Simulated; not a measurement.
Reactions of `C=[C](Br)[AlH][CH3]`.

Gas-phase electronic energies from the program, PBE0-D4/def2-TZVP geometries. CCSD(T)/CBS is the MP2 limit (def2-TZVPP, def2-QZVPP) plus CCSD(T) − MP2 in def2-TZVPP, frozen cores. This one scheme is used for every species. def2 core potentials past Kr. For Br, Sn outer-core shells are correlated without core-valence functions, which leaves a few kJ/mol of doubt a bond. Scalar relativity is left out up to krypton. One conformer a species, not always the lowest.

(1) Order these by ΔE at CCSD(T)/CBS, lowest first. (Best estimate.)
A. `C=[C](Br)[AlH][CH3]` + `[BH2][SnH2][OH]` → `[CH3][AlH][SnH2][OH]` + `BC(=C)Br`
B. `C=[C](Br)[AlH][CH3]` + `NBO` → `[CH3][AlH][O]BN` + `C=CBr`
C. `C=[C](Br)[AlH][CH3]` + HCl → `[CH3][AlH][Cl]` + `C=CBr`
D. `C=[C](Br)[AlH][CH3]` + H₂O → `C=C(O)Br` + `[CH3][AlH2]`
E. `C=[C](Br)[AlH][CH3]` + NH₃ → `C=C(N)Br` + `[CH3][AlH2]`
F. `C=[C](Br)[AlH][CH3]` + `C#N` → `[CH3][AlH][C]#N` + `C=CBr`

Largest T1 diagnostic: 0.014, for `C#N`.

Results:

(1) C (-151.8 kJ/mol), B (-123.8 kJ/mol), A (-66.6 kJ/mol), F (-56.5 kJ/mol), E (+71.5 kJ/mol), D (+96.5 kJ/mol).

Wall-clock times of runs on species here (2 to 12 atoms): PBE0-D4/def2-TZVPP single point (16 runs), 0.2 to 4.1 s each; PBE0-D4/def2-TZVP vibrational analysis (13 runs), 0.8 s to 2.6 min each. They ran on 2 to 4 threads of various AMD EPYC and Arm Neoverse processors (where recorded). Some hosts were shared, and the program was a development build.
